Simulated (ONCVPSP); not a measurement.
Pseudopotential generation for Cm (Z = 96): ONCV, BLYP, scalar-relativistic.

The input file (ONCVPSP 4.0.1):

```
# ATOM AND REFERENCE CONFIGURATION
# atsym  z   nc   nv     iexc    psfile
  Cm 96.00   13    5  -106131      upf
#
#   n    l    f
    1    0    2.00
    2    0    2.00
    2    1    6.00
    3    0    2.00
    3    1    6.00
    3    2   10.00
    4    0    2.00
    4    1    6.00
    4    2   10.00
    4    3   14.00
    5    0    2.00
    5    1    6.00
    5    2   10.00
    5    3    7.00
    6    0    2.00
    6    1    6.00
    6    2    1.00
    7    0    2.00
#
# PSEUDOPOTENTIAL AND OPTIMIZATION
# lmax
    3
#
#   l,   rc,      ep,       ncon, nbas, qcut
    0    2.15    0.00    3    6    6.30
    1    1.90    0.00    5    8    4.70
    2    2.95    0.00    4    8    3.50
    3    1.70    0.00    5   10   11.50
#
# LOCAL POTENTIAL
# lloc, lpopt,  rc(5),   dvloc0
    4    5    1.65    2.00
#
# VANDERBILT-KLEINMAN-BYLANDER PROJECTORs
# l, nproj, debl
    0    2    1.50
    1    3    0.80
    2    2    3.60
    3    1    3.10
#
# MODEL CORE CHARGE
# icmod, fcfact, rcfact
    0    0.00    0.00
#
# LOG DERIVATIVE ANALYSIS
# epsh1, epsh2, depsh
   -4.00    5.00    0.02
#
# OUTPUT GRID
# rlmax, drl
    6.00    0.01
#
# TEST CONFIGURATIONS
# ncnf
    4
# nvcnf
#   n    l    f
    5
    5    3    7.00
    6    0    2.00
    6    1    6.00
    6    2    1.00
    7    0    1.00
#
    5
    5    3    7.00
    6    0    2.00
    6    1    6.00
    6    2    1.00
    7    0    0.00
#
    5
    5    3    7.00
    6    0    2.00
    6    1    6.00
    6    2    0.00
    7    0    0.00
#
    5
    5    3    6.00
    6    0    2.00
    6    1    6.00
    6    2    2.00
    7    0    2.00
#
```

Command:

```bash
oncvpsp.x < Cm.dat > Cm.out
```

Resulting log (shortened: citation, most of the input echo, consistency checks and plot data are left out):

```
ONCVPSP  (Optimized Norm-Conservinng Vanderbilt PSeudopotential)
scalar-relativistic version 4.0.1

#   n    l    f        energy (Ha)
    1    0    2.00    -4.7405216E+03
    2    0    2.00    -9.0117211E+02
    2    1    6.00    -7.3596879E+02
    3    0    2.00    -2.3072434E+02
    3    1    6.00    -1.8537700E+02
    3    2   10.00    -1.4884069E+02
    4    0    2.00    -6.0339347E+01
    4    1    6.00    -4.5568398E+01
    4    2   10.00    -3.1675859E+01
    4    3   14.00    -1.7274225E+01
    5    0    2.00    -1.3750311E+01
    5    1    6.00    -9.0852003E+00
    5    2   10.00    -4.4375002E+00
    5    3    7.00    -2.4042777E-01
    6    0    2.00    -2.0523720E+00
    6    1    6.00    -9.4557527E-01
    6    2    1.00    -6.8772871E-02
    7    0    2.00    -1.6210341E-01

Reference configufation results
  iterations    39
  all-electron total energy (Ha)   -3.12269972D+04

Begin loop to  construct optimized pseudo wave functions
and semi-local pseudopoentials for all angular momenta

Calculating optimized projector #   1

 for l=   0

    Fraction of norm inside rc  0.955559
    Optimizing pswf for qcut=   6.30 a_B^-1,  ecut=  19.82 Ha
    Residual kinetic energy error=  1.19D-06 Ha

    Energy error per electron        Cutoff
         Ha          eV             Ha
         0.01000     0.27211       10.47
         0.00100     0.02721       13.58
         0.00010     0.00272       15.99
         0.00001     0.00027       17.96

Calculating optimized projector #   2

 for l=   0

    Fraction of norm inside rc  0.068863
    Optimizing pswf for qcut=   6.30 a_B^-1,  ecut=  19.82 Ha
    Residual kinetic energy error=  3.60D-07 Ha

    Energy error per electron        Cutoff
         Ha          eV             Ha
         0.01000     0.27211        8.21
         0.00100     0.02721       12.11
         0.00010     0.00272       15.02
         0.00001     0.00027       17.08

WARNING wellstate: negative energy specified for n= 7 l=  1
WARNING scattering state with energy  0.25000000
WARNING will be used for the first projector

   Wellstate for l =  1  n =  7
     eigenvalue =   0.2500
     asymptotic potential =   0.7500
     half-point radius =  4.4963

   Wellstate for l =  1  n =  8
     eigenvalue =   1.0500
     asymptotic potential =   1.5500
     half-point radius =  4.9758

Calculating optimized projector #   1

 for l=   1

    Fraction of norm inside rc  0.689844
    Optimizing pswf for qcut=   4.69 a_B^-1,  ecut=  11.01 Ha
    Residual kinetic energy error=  9.18D-03 Ha

    Energy error per electron        Cutoff
         Ha          eV             Ha
         0.01000     0.27211       10.88
         0.00100     0.02721       42.08
         0.00010     0.00272       52.79
         0.00001     0.00027       59.15

Calculating optimized projector #   2

 for l=   1

    Fraction of norm inside rc  0.100624
    Optimizing pswf for qcut=   4.69 a_B^-1,  ecut=  11.01 Ha
    Residual kinetic energy error=  3.58D-03 Ha

    Energy error per electron        Cutoff
         Ha          eV             Ha
         0.01000     0.27211        8.24
         0.00100     0.02721       14.58
         0.00010     0.00272       40.33
         0.00001     0.00027       64.31

Calculating optimized projector #   3

 for l=   1

    Fraction of norm inside rc  0.069680
    Optimizing pswf for qcut=   4.69 a_B^-1,  ecut=  11.01 Ha
    Residual kinetic energy error=  4.81D-03 Ha

    Energy error per electron        Cutoff
         Ha          eV             Ha
         0.01000     0.27211        8.95
         0.00100     0.02721       14.92
         0.00010     0.00272       41.00
         0.00001     0.00027       72.48

   Wellstate for l =  2  n = 10
     eigenvalue =   3.5312
     asymptotic potential =   4.0312
     half-point radius =  5.4761

Calculating optimized projector #   1

 for l=   2

    Fraction of norm inside rc  0.519078
    Optimizing pswf for qcut=   3.50 a_B^-1,  ecut=   6.11 Ha
    Residual kinetic energy error=  1.94D-04 Ha

    Energy error per electron        Cutoff
         Ha          eV             Ha
         0.01000     0.27211        3.77
         0.00100     0.02721        5.17
         0.00010     0.00272        7.72
         0.00001     0.00027       23.57

Calculating optimized projector #   2

 for l=   2

    Fraction of norm inside rc  0.144770
    Optimizing pswf for qcut=   3.50 a_B^-1,  ecut=   6.11 Ha
    Residual kinetic energy error=  1.78D-02 Ha

    Energy error per electron        Cutoff
         Ha          eV             Ha
         0.01000     0.27211        6.47
         0.00100     0.02721        7.88
         0.00010     0.00272       26.63
         0.00001     0.00027       33.72

Calculating optimized projector #   1

 for l=   3

    Fraction of norm inside rc  0.830443
    Optimizing pswf for qcut=  11.51 a_B^-1,  ecut=  66.23 Ha
    Residual kinetic energy error=  2.20D-07 Ha

    Energy error per electron        Cutoff
         Ha          eV             Ha
         0.01000     0.27211       41.19
         0.00100     0.02721       48.82
         0.00010     0.00272       54.97
         0.00001     0.00027       59.61

Construct Vanderbilt / Kleinmman-Bylander projectors

B matrix Hermiticity error, ll=   0
   1   2    2.1136E-04

  Orthonormal projector coefficients  6.8134E+00  4.3341E-01

B matrix Hermiticity error, ll=   1
   1   2    1.4268E-04
   1   3   -2.2241E-04
   2   3    4.5210E-05

  Orthonormal projector coefficients  4.1871E+02  6.7303E+00  1.2729E+00

B matrix Hermiticity error, ll=   2
   1   2   -1.2864E-04

  Orthonormal projector coefficients  3.8761E+00  8.4260E-01

Pseudoatom total energy  -94.949813

Diagnostic tests using Vanderbilt-Kleinman-Bylander pseudopotentials
  1 or more projectors used as specified by nproj input data

   l    rcore       rmatch      e in        delta e   norm test  slope test

   0   2.1554259   2.2208693  -2.0523720   0.0000004   1.0001606   1.0001521
   0   2.1554259   2.2208693  -0.1621034   0.0000036   1.0000452   1.0000226

   1   1.9009710   1.9586886  -0.9455753  -0.0000049   1.0001170   1.0001321
   1   1.9009710   1.9586886   0.2500000   0.0000025   1.0002924   1.0002924
   1   1.9009710   1.9586886   1.0500000   0.0000115   1.0003673   1.0003673

   2   2.9595526   3.0494110  -0.0687729   0.0000001   1.0000161   1.0000182
   2   2.9595526   3.0494110   3.5312271   0.0000028   1.0001559   1.0001559

   3   1.7069148   1.7587404  -0.2404278   0.0000001   1.0000004   1.0000038

 Testing for bound ghosts
   n   l    E NL Schr. Eq   E Basis Diag.   E Cutoff

   1   0       -2.052372       -2.052350     27.78
   2   0       -0.162100       -0.137026     27.78

   2   1       -0.945580       -0.945487    109.36

   3   2       -0.068773       -0.066737     39.28

   4   3       -0.240428       -0.239753    169.60

 Testing for highly-localized positive-energy ghosts
       l    <radius>/rc     E Basis Diag.   E Cutoff

       1        0.409964      461.291140    109.36  WARNING - GHOST(+)

Test configuration 0

   n   l     f        eae           eps        diff
   1   0  2.0000-4740.52163425
   2   0  2.0000 -901.17210723
   2   1  6.0000 -735.96879126
   3   0  2.0000 -230.72433532
   3   1  6.0000 -185.37699636
   3   2 10.0000 -148.84069360
   4   0  2.0000  -60.33934675
   4   1  6.0000  -45.56839840
   4   2 10.0000  -31.67585940
   4   3 14.0000  -17.27422472
   5   0  2.0000  -13.75031115
   5   1  6.0000   -9.08520032
   5   2 10.0000   -4.43750019
   5   3  7.0000   -0.24042777   -0.24042772    5.91D-08
   6   0  2.0000   -2.05237203   -2.05237162    4.06D-07
   6   1  6.0000   -0.94557527   -0.94558016   -4.89D-06
   6   2  1.0000   -0.06877287   -0.06877277    1.06D-07
   7   0  2.0000   -0.16210341   -0.16209979    3.62D-06

    Total energies and differences
      AE_ref= -3.12269972D+04  AE_tst= -3.12269972D+04  dif=  0.00D+00
      PS_ref= -9.49498130D+01  PS_tst= -9.49498130D+01  dif= -1.31D-12
      PSP excitation error=  1.31D-12

Test configuration 1

   n   l     f        eae           eps        diff
   1   0  2.0000-4740.76021983
   2   0  2.0000 -901.40968126
   2   1  6.0000 -736.20637294
   3   0  2.0000 -230.96154223
   3   1  6.0000 -185.61420331
   3   2 10.0000 -149.07787592
   4   0  2.0000  -60.57664940
   4   1  6.0000  -45.80570352
   4   2 10.0000  -31.91314629
   4   3 14.0000  -17.51147356
   5   0  2.0000  -13.98756604
   5   1  6.0000   -9.32250275
   5   2 10.0000   -4.67483947
   5   3  7.0000   -0.47746434   -0.47793013   -4.66D-04
   6   0  2.0000   -2.29011678   -2.29040287   -2.86D-04
   6   1  6.0000   -1.18267074   -1.18268652   -1.58D-05
   6   2  1.0000   -0.28521670   -0.28515307    6.36D-05
   7   0  1.0000   -0.36379628   -0.36380484   -8.57D-06

    Total energies and differences
      AE_ref= -3.12269972D+04  AE_tst= -3.12267369D+04  dif=  2.60D-01
      PS_ref= -9.49498130D+01  PS_tst= -9.46893136D+01  dif=  2.60D-01
      PSP excitation error= -1.62D-04

Test configuration 2

   n   l     f        eae           eps        diff
   1   0  2.0000-4741.03812045
   2   0  2.0000 -901.68612396
   2   1  6.0000 -736.48282881
   3   0  2.0000 -231.23724249
   3   1  6.0000 -185.88989941
   3   2 10.0000 -149.35356201
   4   0  2.0000  -60.85244569
   4   1  6.0000  -46.08149922
   4   2 10.0000  -32.18891425
   4   3 14.0000  -17.78716873
   5   0  2.0000  -14.26319366
   5   1  6.0000   -9.59819387
   5   2 10.0000   -4.95059639
   5   3  7.0000   -0.75225025   -0.75334995   -1.10D-03
   6   0  2.0000   -2.56606653   -2.56673022   -6.64D-04
   6   1  6.0000   -1.45636762   -1.45640802   -4.04D-05
   6   2  1.0000   -0.53382477   -0.53364700    1.78D-04

    Total energies and differences
      AE_ref= -3.12269972D+04  AE_tst= -3.12262621D+04  dif=  7.35D-01
      PS_ref= -9.49498130D+01  PS_tst= -9.42142711D+01  dif=  7.36D-01
      PSP excitation error= -4.49D-04

Test configuration 3

psatom: WARNING lschvkbb convergence error n,l,iter=   3   2   3
ea(ii),et,emin,emax -6.877277E-02 -7.565004E-02 -7.565004E-02 -7.565004E-02
run_config: WARNING for fully non-local PS atom, stg. 1
 WARNING no output for configuration 4

Test configuration 4

   n   l     f        eae           eps        diff
   1   0  2.0000-4740.70185718
   2   0  2.0000 -901.36174202
   2   1  6.0000 -736.15781836
   3   0  2.0000 -230.92701165
   3   1  6.0000 -185.57967195
   3   2 10.0000 -149.04272816
   4   0  2.0000  -60.53959817
   4   1  6.0000  -45.76808406
   4   2 10.0000  -31.87544969
   4   3 14.0000  -17.47526252
   5   0  2.0000  -13.94566662
   5   1  6.0000   -9.27577508
   5   2 10.0000   -4.61825706
   5   3  6.0000   -0.37981949   -0.38330573   -3.49D-03
   6   0  2.0000   -2.17273751   -2.18041391   -7.68D-03
   6   1  6.0000   -1.03438601   -1.03564308   -1.26D-03
   6   2  2.0000   -0.09996948   -0.09891839    1.05D-03
   7   0  2.0000   -0.17694106   -0.17763857   -6.98D-04

    Total energies and differences
      AE_ref= -3.12269972D+04  AE_tst= -3.12267699D+04  dif=  2.27D-01
      PS_ref= -9.49498130D+01  PS_tst= -9.47224162D+01  dif=  2.27D-01
      PSP excitation error= -9.58D-05
```

The run took about 5.9 s on one core of a shared server CPU.
